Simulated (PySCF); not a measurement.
Isomers of CH9PSi2, one GFN2-xTB conformer each. Single-point energies are computed at PBE0/pcSseg-1 (PySCF, gas phase, no added dispersion term), electronic only.

```json
{"SMILES": "C[Si@@H]([SiH3])P", "GFN2-xTB relative energy (kcal/mol)": "1.2"}
{"SMILES": "C[SiH2][SiH2]P", "GFN2-xTB relative energy (kcal/mol)": "0.0"}
```

Conformers: `[CH3:1][Si@@H:2]([SiH3:3])[PH2:4]` with C1–Si2–P4–H -59° and 33°; `[CH3:1][SiH2:2][SiH2:3][PH2:4]` with C1–Si2–Si3–P4 -172°, Si2–Si3–P4–H -64° and -157°.

**Question.** What does PBE0/pcSseg-1 give for the same structures?

**Answer.** 
```
           SMILES  PBE0/pcSseg-1 E (Eh)  PBE0/pcSseg-1 (kcal/mol)  GFN2-xTB (kcal/mol)  point group
C[Si@@H]([SiH3])P            -963.38830                       0.0                  1.2           C1
   C[SiH2][SiH2]P            -963.38696                       0.8                  0.0            –
```

GFN2-xTB puts C[SiH2][SiH2]P lowest instead. Neighbours under 2.5 kcal/mol apart (C[Si@@H]([SiH3])P and C[SiH2][SiH2]P) can change places with a better method, another conformer or zero-point energy.

**Question.** Which frontier levels, dipoles and rotational constants go with these structures?

**Answer.** 
```
           SMILES  HOMO (eV, PBE0/pcSseg-1)  LUMO (eV)  dipole (D)     A, B, C (MHz)
C[Si@@H]([SiH3])P                     -7.32      -0.01        1.66  3619, 1977, 1414
   C[SiH2][SiH2]P                     -7.38      -0.26        1.49  8582, 1275, 1156
```

Of two timed runs behind this (PBE0/pcSseg-1 NMR shielding; inputs of 13 atoms), the shorter took 11 s of wall time and the longer 13 s, on one thread of Arm Neoverse V1 (where recorded). Some hosts were shared with other jobs.
